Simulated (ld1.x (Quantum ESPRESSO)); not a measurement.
**Logarithmic derivatives: actinium (Ac), PAW**

actinium (Ac), PAW, made with ld1.x (Quantum ESPRESSO) 7.5 (PBE, scalar-relativistic). Core [Xe] 4f14 5d10, reference 6s2 6p6 6d2 7s1 7p0. Waves: 6s (bound): rcut 2.30, rcutus 2.80 bohr; 7s (bound): rcut 2.30, rcutus 2.80 bohr; 6p (bound): rcut 2.85, rcutus 3.90 bohr; 7p (bound, empty): rcut 2.85, rcutus 3.90 bohr; 6d (bound): rcut 2.15, rcutus 2.90 bohr; 6d channel at 0.45 Ry: rcut 2.15, rcutus 2.90 bohr; 5f channel at 0.05 Ry: rcut 3.00, rcutus 4.15 bohr; 5f channel at 1.7 Ry: rcut 3.00, rcutus 4.15 bohr. Local part: all-electron potential smoothed inside 2.10 bohr (lloc = -1). Core correction: Bessel-smoothed model core, default radius (core density twice the valence density). Augmentation charge: BESSEL, radius 1.90 bohr.

The phase is arctan(r·u′/u) with u = r·R(r), unwrapped; energies in Ry, scanned from -5 to 5 Ry. A pole is an energy at which the radial function vanishes at the test radius. The pseudo phase is shifted by a multiple of π to meet the all-electron one at the reference energy, and phase errors are pseudo minus all-electron; the curves can meet again beyond the range given. Levels narrower than the energy grid can be missing from the lists of poles. n/a: not evaluated, since a narrow level or a reset projector energy made the automatic matching unsafe.

Q: For each channel, where are the poles, and over which energies does the pseudopotential scatter like the atom?

A:

| channel | radius (bohr) | reference energy (Ry) | poles, all-electron | poles, pseudo | unbroken range about the reference energy with phases within 0.05 rad | phase error 1 Ry above the reference energy (rad) |
| --- | --- | --- | --- | --- | --- | --- |
| s | 4.50 | -0.27 | 0.34, 3.46 | 0.34, 3.52 | n/a | n/a |
| p | 4.50 | -0.08 | -1.41, 1.11, 4.53 | -1.41, -0.86, 0.70, 4.19 | -0.6 to 0.1 | -0.153 |
| d | 4.50 | -0.14 | 0.11, 2.43 | 0.11, 2.41 | below 3.5 | -0.000 |
| f | 4.50 | 0.05 | 0.11, 1.74, 4.54 | 0.11, 1.74 | below 0.6 | +0.028 |

The ghost test of this file was not conclusive. Its overlap operator is not positive definite in a basis up to 400 Ry (lowest eigenvalue p -0.49), so the file is unfit for use: the generalised eigenproblem breaks down once the basis is large enough, and its test numbers describe a broken file.

Phases in the d channel:

```csv
E (Ry),all-electron,pseudo
-5.00,1.470,1.470
-4.74,1.468,1.468
-4.48,1.465,1.465
-4.22,1.461,1.461
-3.96,1.458,1.458
-3.70,1.454,1.454
-3.44,1.449,1.449
-3.18,1.444,1.444
-2.92,1.438,1.438
-2.66,1.431,1.431
-2.40,1.424,1.424
-2.14,1.414,1.414
-1.88,1.403,1.403
-1.62,1.388,1.388
-1.36,1.369,1.369
-1.10,1.342,1.342
-0.84,1.298,1.298
-0.58,1.207,1.207
-0.32,0.843,0.843
-0.06,-1.276,-1.276
0.20,-1.639,-1.639
0.46,-1.782,-1.782
0.72,-1.968,-1.968
0.98,-2.531,-2.533
1.24,-3.966,-3.970
1.50,-4.424,-4.425
1.76,-4.568,-4.570
2.02,-4.641,-4.643
2.28,-4.689,-4.692
2.54,-4.727,-4.731
2.80,-4.762,-4.768
3.06,-4.800,-4.811
3.32,-4.849,-4.875
3.58,-4.929,-5.009
3.84,-5.116,-5.624
4.10,-5.978,-7.357
4.36,-7.337,-7.660
4.62,-7.613,-7.755
4.88,-7.710,-7.807
```

The run behind this needed 2.5 s (wall time) on one thread (processor not recorded).
